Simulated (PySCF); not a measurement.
# Correlation energy of Th(44+) (thorium, charge +44)

[Kr] 4d10, closed-shell 1S. All numbers are calculated (PySCF 2.14, no relativity, point nucleus, in an uncontracted even-tempered set (18 s from 5.2 bohr⁻², ratio 2.5; 12 p from 6.7 bohr⁻², ratio 2.5; 9 d from 6.7 bohr⁻², ratio 2.5; 4 f from 34 bohr⁻², ratio 2.7; 3 g from 51 bohr⁻², ratio 2.7)). Frozen: [Ar] 3d10; 18 electrons correlated; the 35 highest virtual orbitals of each spin left out.

MP2 pair energies summed by pair of shells (mhartree):

```csv
pair,energy,share (%)
4d-4d,-212.50,57.1
4p-4d,-92.29,24.8
4s-4d,-26.92,7.2
4p-4p,-26.47,7.1
4s-4p,-11.94,3.2
4s-4s,-2.05,0.6
```

Total MP2 correlation energy: -372.17 mhartree.

At this charge a non-relativistic calculation is a model, useful for the Z dependence of the correlation energy.
